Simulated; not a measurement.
Correlation energies from several functionals, in hartree. Species: Xe3+ [Kr] 4d10 5s2 5p3; Mo [Kr] 4d5 5s1; Th4+ [Rn]. All-electron calculation, non-relativistic Kohn-Sham, exchange-only LDA, spin-polarised, spherical densities, point nucleus. Program: a radial shooting solver on a logarithmic mesh with Libxc functionals. Every spin shell is full or empty, so the densities are truly spherical. Functionals are evaluated on that one density, not self-consistently.

PW92: Xe3+ -5.0052; Mo -3.8107; Th4+ -9.2435
PZ: Xe3+ -5.0020; Mo -3.8036; Th4+ -9.2551
Wigner: Xe3+ -2.6777; Mo -2.0703; Th4+ -4.6798
Chachiyo: Xe3+ -4.9403; Mo -3.7550; Th4+ -9.1485
PBE: Xe3+ -2.7843; Mo -2.0764; Th4+ -5.4518
PBEsol: Xe3+ -3.1511; Mo -2.3647; Th4+ -6.0955
LYP: Xe3+ -2.6253; Mo -1.9968; Th4+ -4.7582
P86: Xe3+ -3.1596; Mo -2.3579; Th4+ -6.1282
OP (B88): Xe3+ -2.5468; Mo -1.9269; Th4+ -4.6806
revTPSS: Xe3+ -2.8157; Mo -2.1002; Th4+ -5.4913
SCAN: Xe3+ -2.7831; Mo -2.0843; Th4+ -5.4777
Tao-Mo: Xe3+ -2.6928; Mo -1.9932; Th4+ -5.3363

Run times: 3 timed runs behind this took 0.29 to 0.41 s of wall time each, on one thread (processor not recorded).
